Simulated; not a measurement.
[Ga(NMe2)H3]- (C2H9GaN⁻), relaxed as a singlet with RKS PBE-D4/def2-SVPD, starting from the GFN1-xTB geometry. Force threshold 0.02 eV/Å.

The highest occupied level of the charge -1 singlet lies above zero (up to 0.21 eV). By energy differences its removal costs 2.78 eV (vertical, to the charge 0 doublet, at PBE0-D4/def2-TZVPD).

Start:

```
atom    x (Å)    y (Å)    z (Å)
 Ga1   0.8871   1.3954   0.8976
  N2   0.1163  -0.0500  -0.2891
  C3  -1.1988   0.0951  -0.9189
  C4   0.3544  -1.4695  -0.0165
  H5  -1.2642  -0.4933  -1.8486
  H6  -1.3671   1.1469  -1.1754
  H7  -2.0286  -0.2320  -0.2668
  H8   1.3554  -1.5964   0.4106
  H9  -0.3742  -1.9015   0.6929
 H10   0.3031  -2.0683  -0.9405
 H11   0.6705   2.7376   0.1005
 H12   2.4089   1.0198   1.0612
 H13   0.1373   1.4162   2.2931
```

```
step  energy (eV)  largest force component (eV/Å)  SCF passes
   1  -56067.2928                           1.291          17
   2  -56067.4208                           0.651          19
   3  -56067.4478                           0.095          19
   4  -56067.4495                           0.032          20
   5  -56067.4509                           0.015          19
   6  -56067.4511                           0.011          20
```

Force components are those of the run's own axes.

End:

```xyz
13

Ga    0.847    1.322    0.837
N     0.177   -0.057   -0.408
C    -1.153    0.133   -0.911
C     0.394   -1.421   -0.019
H    -1.356   -0.510   -1.811
H    -1.311    1.189   -1.214
H    -1.970   -0.121   -0.168
H     1.425   -1.561    0.365
H    -0.310   -1.788    0.790
H     0.255   -2.130   -0.881
H     0.618    2.745    0.095
H     2.405    0.966    1.105
H    -0.022    1.235    2.221
```

By distances, no bond broke or formed. The bond that changes most is Ga1–H13, from 1.58 to 1.64 Å (atoms count from 1).

The force fell under the threshold at step 5, but the optimiser went on. No frequencies were taken in this run, so the end may be a saddle point.

It took 15 s on 2 threads of Arm Neoverse V2 on a shared host.
